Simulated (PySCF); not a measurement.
PySCF input file for In(H)2(OH)(MeCN) (C₂H₆InNO), SMILES CC#N.[OH][InH2] (of its parts, which are bonded in the computed structure), neutral, multiplicity 1, PBE-D3(BJ)/def2-SVP. Coordinates come from a PBE-D3(BJ)/def2-SVP optimisation. The structure was generated by enumeration; whether it is a known compound was not checked. The def2 effective core potentials stand for the cores of In; spin–orbit coupling is left out.

```python
import numpy as np
from pyscf import gto, scf, dft, df
from pyscf.hessian import thermo

mol = gto.M(
    atom='''
    In   -0.93401043    0.18885443    0.04454093
    H    -1.46753790   -0.83833513    1.32533697
    H    -1.58806796    0.77690518   -1.45022043
    O     0.64735862    1.35607839    0.73901326
    H     0.75757399    2.12128034    0.14280701
    C     2.93018529   -0.55257277    0.09759550
    C     1.76939858   -1.16896651   -0.50466133
    N     0.73246178   -1.53059825   -0.92059065
    H     2.49023037    0.37207947    0.56231845
    H     3.69156959   -0.28815515   -0.66121031
    H     3.37913800   -1.20284523    0.87288596
    ''',
    basis='def2-SVP',
    ecp={'In': 'def2-svp'},
    charge=0,
    spin=0,
    max_memory=1600,
    verbose=3,
)
mf = dft.RKS(mol, xc='pbe').density_fit(auxbasis='def2-universal-jkfit')
mf.disp = 'd3bj'
mf.grids.level = 3
mf.conv_tol = 1e-11
mf.max_cycle = 100
mf.kernel()

# [left out here: the lines that compute and print the analytic Hessian (its translational invariance restored by hand, since the grid's response is missing), thermochemistry and intensities]
```

It prints:

```
converged SCF energy = -399.505492310518

WARN: DFTD3 does not support analytical Hessian, using finite difference


WARN: Mole.unit (angstrom) is changed to Bohr

Mode                                 0                   1                   2
Irrep
Freq [cm^-1]                       69.4270             94.6243            162.1332
Reduced mass [au]                   3.6914              4.6919             12.9605
Force const [Dyne/A]                0.0105              0.0248              0.2007
Char temp [K]                      99.8899            136.1433            233.2736
Normal mode                   x     y     z       x     y     z       x     y     z
       0  In                -0.00  0.01 -0.02    0.04 -0.01 -0.00   -0.02  0.02  0.01
       1   H                -0.17  0.03 -0.07    0.05 -0.00  0.00    0.03 -0.02 -0.01
       2   H                 0.15  0.05 -0.07    0.07  0.00 -0.01    0.02 -0.03 -0.02
       3   O                -0.00 -0.06  0.11   -0.02  0.05  0.04   -0.05  0.03  0.02
       4   H                 0.01 -0.01  0.17   -0.03  0.06  0.06    0.01 -0.02 -0.03
       5   C                 0.03  0.06 -0.11   -0.15  0.08  0.02    0.02 -0.00 -0.00
       6   C                 0.00 -0.01  0.02   -0.08 -0.02 -0.02    0.08 -0.08 -0.04
       7   N                -0.02 -0.06  0.13   -0.05 -0.08 -0.04    0.12 -0.16 -0.08
       8   H                 0.02  0.02 -0.05   -0.25  0.06 -0.03   -0.03 -0.03  0.01
       9   H                -0.07  0.11 -0.20   -0.14  0.12  0.04    0.02  0.05  0.02
      10   H                 0.17  0.08 -0.17   -0.14  0.13  0.05    0.05  0.02 -0.00
Mode                                 3                   4                   5
Irrep
Freq [cm^-1]                      184.0516            227.5634            294.0512
Reduced mass [au]                   5.0887              1.0680              1.0801
Force const [Dyne/A]                0.1016              0.0326              0.0550
Char temp [K]                     264.8092            327.4131            423.0742
Normal mode                   x     y     z       x     y     z       x     y     z
       0  In                 0.02 -0.01 -0.00    0.01 -0.00  0.00   -0.00 -0.00  0.01
       1   H                 0.03 -0.02 -0.00   -0.06  0.14  0.09   -0.37  0.38  0.16
       2   H                 0.00 -0.10 -0.04    0.08 -0.15 -0.09    0.39 -0.30 -0.28
       3   O                -0.13  0.14  0.06   -0.03  0.03 -0.01    0.00 -0.00  0.03
       4   H                -0.13  0.11  0.03    0.20 -0.17 -0.22    0.22 -0.23 -0.22
       5   C                 0.05 -0.09 -0.05   -0.01 -0.02  0.02   -0.00  0.01 -0.01
       6   C                -0.01 -0.02 -0.01   -0.02  0.01  0.00    0.01  0.03 -0.05
       7   N                -0.03  0.03  0.02   -0.01  0.01 -0.01    0.00  0.01 -0.01
       8   H                 0.17 -0.03 -0.08   -0.05 -0.25  0.42    0.00  0.09 -0.14
       9   H                 0.07 -0.21 -0.06   -0.23  0.42 -0.05    0.14 -0.17  0.08
      10   H                -0.01 -0.10 -0.01    0.30 -0.25 -0.35   -0.20  0.07  0.15
Mode                                 6                   7                   8
Irrep
Freq [cm^-1]                      369.2588            370.8997            374.9777
Reduced mass [au]                   1.5892              2.0833              2.2694
Force const [Dyne/A]                0.1277              0.1689              0.1880
Char temp [K]                     531.2812            533.6421            539.5095
Normal mode                   x     y     z       x     y     z       x     y     z
       0  In                 0.00  0.01 -0.01    0.00 -0.00  0.01   -0.00  0.00 -0.00
       1   H                 0.34  0.16  0.27   -0.26 -0.18 -0.26    0.06  0.19  0.18
       2   H                -0.28 -0.39 -0.02    0.24  0.21 -0.03   -0.02 -0.33 -0.11
       3   O                 0.00 -0.04  0.02   -0.00 -0.00 -0.04    0.01 -0.03  0.01
       4   H                 0.02  0.11  0.21   -0.13 -0.00 -0.06   -0.06  0.11  0.17
       5   C                 0.01 -0.01  0.02    0.02 -0.01  0.00    0.01  0.01 -0.02
       6   C                -0.03  0.12 -0.07   -0.09  0.15  0.04   -0.07 -0.02  0.16
       7   N                 0.00 -0.08  0.04    0.02 -0.09 -0.03    0.03  0.02 -0.11
       8   H                 0.11 -0.02  0.11    0.27  0.04  0.09    0.13  0.08 -0.07
       9   H                 0.09 -0.04  0.10    0.01 -0.13 -0.05   -0.14 -0.10 -0.23
      10   H                -0.14 -0.17 -0.03   -0.04 -0.16 -0.08    0.17  0.11 -0.04
Mode                                 9                  10                  11
Irrep
Freq [cm^-1]                      403.3132            494.3342            544.9400
Reduced mass [au]                   1.1650              4.7180              1.0452
Force const [Dyne/A]                0.1116              0.6793              0.1829
Char temp [K]                     580.2780            711.2368            784.0473
[...]
       7   N                 0.00 -0.00 -0.00   -0.00  0.00  0.00   -0.13 -0.04 -0.05
       8   H                 0.01 -0.00  0.00    0.02  0.01  0.00    0.22  0.09  0.11
       9   H                 0.00 -0.01 -0.01   -0.02  0.02  0.00    0.21  0.09  0.14
      10   H                 0.00 -0.01 -0.00    0.02 -0.01 -0.02    0.20  0.12  0.08
Mode                                15                  16                  17
Irrep
Freq [cm^-1]                      984.2178           1019.9471           1298.4802
Reduced mass [au]                   1.4936              1.4506              1.2692
Force const [Dyne/A]                0.8525              0.8891              1.2608
Char temp [K]                    1416.0702           1467.4768           1868.2238
Normal mode                   x     y     z       x     y     z       x     y     z
       0  In                 0.00  0.00  0.00   -0.00 -0.00  0.00    0.00  0.00  0.00
       1   H                 0.00 -0.01 -0.01   -0.00  0.00 -0.00    0.00 -0.01 -0.01
       2   H                -0.00 -0.02 -0.00   -0.00  0.00  0.00   -0.00 -0.01  0.00
       3   O                -0.00  0.00  0.00   -0.00 -0.00  0.00   -0.00  0.00  0.00
       4   H                -0.03 -0.01 -0.02    0.04 -0.01  0.00   -0.01 -0.01 -0.01
       5   C                 0.08 -0.11 -0.03   -0.02 -0.05  0.11    0.10  0.06  0.06
       6   C                -0.05  0.08  0.03    0.02  0.05 -0.09   -0.01  0.01  0.01
       7   N                -0.01 -0.02 -0.01   -0.00 -0.01  0.02   -0.02 -0.01 -0.01
       8   H                -0.40 -0.19 -0.22    0.08  0.15 -0.21   -0.61 -0.09 -0.21
       9   H                 0.04  0.41  0.12   -0.41 -0.19 -0.34   -0.10 -0.27 -0.26
      10   H                 0.08  0.32  0.31    0.45  0.26  0.08   -0.13 -0.38 -0.17
Mode                                18                  19                  20
Irrep
Freq [cm^-1]                     1370.2687           1407.8869           1737.5154
Reduced mass [au]                   1.0634              1.0398              1.0125
Force const [Dyne/A]                1.1765              1.2143              1.8009
Char temp [K]                    1971.5115           2025.6358           2499.8978
Normal mode                   x     y     z       x     y     z       x     y     z
       0  In                 0.00  0.00  0.00    0.00  0.00  0.00   -0.00  0.00 -0.01
       1   H                 0.00  0.00 -0.00    0.00 -0.00 -0.00    0.06  0.17 -0.23
       2   H                -0.00 -0.00  0.00   -0.00  0.00 -0.00    0.34 -0.33  0.82
       3   O                -0.00  0.00  0.00   -0.00 -0.00  0.00   -0.00 -0.00 -0.00
       4   H                -0.00 -0.00 -0.00    0.04 -0.01 -0.00   -0.00  0.00  0.00
       5   C                -0.06  0.00 -0.01   -0.01 -0.03  0.04    0.00 -0.00 -0.00
       6   C                -0.01  0.02  0.01   -0.00 -0.01  0.02   -0.00 -0.00 -0.00
       7   N                 0.01 -0.00 -0.00    0.00  0.00 -0.00   -0.00  0.00  0.00
       8   H                -0.24 -0.02 -0.10    0.18  0.39 -0.62    0.01  0.01  0.00
       9   H                 0.44 -0.31  0.37   -0.01  0.42  0.18   -0.00  0.00 -0.00
      10   H                 0.58  0.05 -0.32   -0.02 -0.35 -0.24   -0.00  0.00  0.00
Mode                                21                  22                  23
Irrep
Freq [cm^-1]                     1776.4238           2267.5302           2839.2320
Reduced mass [au]                   1.0193             12.2814              1.0612
Force const [Dyne/A]                1.8952             37.2053              5.0400
Char temp [K]                    2555.8784           3262.4711           4085.0228
Normal mode                   x     y     z       x     y     z       x     y     z
       0  In                -0.00 -0.01  0.01    0.00 -0.00 -0.00    0.00  0.00  0.00
       1   H                 0.29  0.57 -0.70   -0.00  0.00  0.00   -0.00 -0.00 -0.00
       2   H                -0.13  0.08 -0.24   -0.00  0.00  0.00   -0.00 -0.00 -0.00
       3   O                 0.00 -0.00  0.00    0.00  0.00  0.00   -0.00 -0.00 -0.00
       4   H                -0.01 -0.00 -0.00   -0.00  0.00  0.00    0.00  0.00 -0.00
       5   C                 0.00 -0.00 -0.00    0.03  0.02  0.01    0.01 -0.06 -0.03
       6   C                -0.00 -0.00 -0.00   -0.20 -0.07 -0.08   -0.01 -0.01 -0.00
       7   N                 0.00  0.00  0.00    0.14  0.05  0.06    0.01  0.00  0.00
       8   H                 0.00 -0.00  0.00    0.01 -0.04 -0.02   -0.30  0.78  0.40
       9   H                -0.00 -0.00 -0.00    0.02  0.01  0.01    0.14  0.05 -0.14
      10   H                -0.00  0.00  0.00    0.01  0.01  0.01    0.08 -0.12  0.14
Mode                                24                  25                  26
Irrep
Freq [cm^-1]                     3042.0748           3097.6251           3710.2432
Reduced mass [au]                   1.0764              1.1063              1.0668
Force const [Dyne/A]                5.8692              6.2544              8.6527
Char temp [K]                    4376.8683           4456.7928           5338.2139
Normal mode                   x     y     z       x     y     z       x     y     z
       0  In                -0.00 -0.00 -0.00   -0.00 -0.00  0.00    0.00 -0.00  0.00
       1   H                 0.00  0.00  0.00   -0.00  0.00 -0.00    0.00  0.00 -0.00
       2   H                 0.00  0.00  0.00    0.00  0.00 -0.00    0.00  0.00  0.00
       3   O                 0.00  0.00  0.00    0.00  0.00 -0.00   -0.01 -0.05  0.04
       4   H                -0.00 -0.00  0.00   -0.00  0.00  0.00    0.12  0.76 -0.58
       5   C                -0.07  0.03  0.01   -0.02 -0.05  0.08   -0.00  0.00  0.00
       6   C                 0.00  0.00  0.00    0.00 -0.00  0.00    0.00  0.00  0.00
       7   N                -0.00  0.00  0.00   -0.00 -0.00  0.00   -0.00  0.00  0.00
       8   H                 0.08 -0.21 -0.11   -0.00 -0.01  0.01    0.00 -0.00 -0.00
       9   H                 0.45  0.16 -0.45    0.46  0.16 -0.45    0.00 -0.00 -0.00
      10   H                 0.26 -0.38  0.46   -0.28  0.39 -0.47   -0.00  0.00  0.00
temperature 298.1500 [K]
pressure 101325.00 [Pa]
Rotational constants [GHz] 5.06604 1.57536 1.25093
Symmetry number 1
Zero-point energy (ZPE) 0.06935 [Eh]   182068.656 [J/mol]
                           tot       elec      trans        rot        vib
Entropy [J/mol/K]       383.465      0.000    173.152    116.597     93.716
Cv [J/mol/K]            121.294      0.000     12.472     12.472     96.350
Cp [J/mol/K]            129.608      0.000     20.786     12.472     96.350
Internal energy [J/mol]                      3718.434   3718.434 197423.624
Internal energy [Eh]   -399.42747  -399.50549
Enthalpy [J/mol]                             6197.391   3718.434 197423.624
Enthalpy [Eh]          -399.42652
Gibbs free energy [J/mol]                  -45427.841 -31044.866 169482.208
Gibbs free energy [Eh] -399.47007
mode   freq/cm-1   IR/(km/mol)
   1       69.43         5.828
   2       94.62         7.354
   3      162.13        22.909
   4      184.05        45.433
   5      227.56        18.896
   6      294.05        12.187
   7      369.26        28.089
   8      370.90        14.068
   9      374.98         9.158
  10      403.31        66.169
  11      494.33       116.002
  12      544.94       117.436
  13      563.21        42.833
  14      786.07        61.499
  15      949.20         2.912
  16      984.22        22.980
  17     1019.95         1.517
  18     1298.48        25.740
  19     1370.27         2.562
  20     1407.89         8.635
  21     1737.52       105.441
  22     1776.42       198.572
  23     2267.53        51.801
  24     2839.23       138.158
  25     3042.07        13.063
  26     3097.63         0.465
  27     3710.24        17.619
max |gradient| / (hartree/bohr): 8.488912615808476e-05
APT charges: [ 1.2136 -0.2951 -0.3109 -0.7501  0.1759 -0.1201  0.2287 -0.474   0.197
  0.0671  0.0679]
```

Self-consistency was reached.
